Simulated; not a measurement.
Cost and result for the atomization energy of C$_{2}$H$_{7}$FO$_{2}$Si$_{2}$ (`C=C[SiH2][Si](O)(O)F`) (14 atoms, 13 bonds).

Z-matrix (Å, degrees):
```
Si
C 1 1.863
Si 1 2.336 2 111.7
H 1 1.490 2 111.1 3 -123.2
H 1 1.492 2 109.9 3 119.0
C 2 1.330 1 124.3 3 11.6
H 2 1.090 1 117.6 3 -168.7
O 3 1.638 1 115.0 2 66.7
O 3 1.628 1 109.3 2 -53.5
F 3 1.603 1 108.0 2 -174.0
H 6 1.087 2 121.8 1 179.7
H 6 1.086 2 122.1 1 0.3
H 8 0.958 3 118.3 1 74.7
H 9 0.960 3 118.1 1 167.5
```

The species carries charge 0 and has multiplicity 1. The geometry is a stationary point of PBE0-D4/def2-TZVP. It is one conformer, not always the lowest. Program: an electronic-structure code. All runs use 2 threads of an AMD EPYC 7R13 on a shared host and a share of an NVIDIA H100 80 GB. Times are those of one run each, without the atoms' runs, and a repeat can differ threefold. Electronic energies, without spin–orbit coupling; frozen cores. CCSD(T)/CBS adds CCSD(T) − MP2 in def2-TZVPP to the MP2 limit, and its time is that of the two runs behind it. T1 = 0.013. B3LYP takes the VWN-RPA correlation (the form of Gaussian; ORCA's B3LYP/G).

CCSD(T)/CBS is a level of theory with its own doubt, some kJ/mol a heavy atom from the limit and from the frozen cores, so smaller differences don't rank the functionals.

```tsv
level	functions	wall time
r2SCAN-D4/def2-TZVPP (with forces)	337	5.5 s
PBE0-D4/def2-TZVPP	337	5.5 s
PBE-D4/def2-TZVPP (with forces)	337	6.5 s
B3LYP-D4/def2-TZVPP (with forces)	337	6.5 s
B2PLYP/def2-TZVPP	337	7 s
ωB97M-V/def2-TZVPP (with forces)	337	8 s
MP2/def2-QZVPP	635	8 s
ωB97X-V/def2-TZVPP	337	9 s
CCSD(T)/def2-TZVPP	337	19 s
CCSD(T)/CBS(def2)	–	27 s
```

Q: What atomization energy does each give, and how far from CCSD(T)/CBS? (An estimate is asked.)

A: the program gave:
| level | atomization (kJ/mol) | difference from CCSD(T)/CBS | per bond |
| --- | --- | --- | --- |
| r2SCAN-D4/def2-TZVPP (with forces) | 5568.1 | -10.9 | -0.8 |
| PBE0-D4/def2-TZVPP | 5526.8 | -52.2 | -4.0 |
| PBE-D4/def2-TZVPP (with forces) | 5633.8 | 54.8 | 4.2 |
| B3LYP-D4/def2-TZVPP (with forces) | 5540.1 | -38.9 | -3.0 |
| B2PLYP/def2-TZVPP | 5492.7 | -86.3 | -6.6 |
| ωB97M-V/def2-TZVPP (with forces) | 5568.3 | -10.7 | -0.8 |
| MP2/def2-QZVPP | 5635.1 | 56.1 | 4.3 |
| ωB97X-V/def2-TZVPP | 5570.3 | -8.7 | -0.7 |
| CCSD(T)/def2-TZVPP | 5418.8 | -160.2 | -12.3 |
| CCSD(T)/CBS(def2) | 5579.0 | 0.0 | 0.0 |

The D4 term adds +57.1 kJ/mol with B3LYP and +30.5 kJ/mol with PBE0; it sums over pairs of atoms, weighted by their polarisabilities, and B3LYP, whose exchange is more repulsive, gets the larger term. In def2-TZVPP, CCSD(T) changes the Hartree–Fock value by +1351.9 kJ/mol (the triples alone add +83.4 kJ/mol) and MP2 changes it by +1472.0 kJ/mol; breaking electron pairs costs correlation energy, which Hartree–Fock lacks. From PBE to PBE0 (25 % exact exchange), in def2-TZVPP and without D4, the atomization energy moves by −102.0 kJ/mol: exact exchange takes away binding that semilocal exchange gives to molecules.
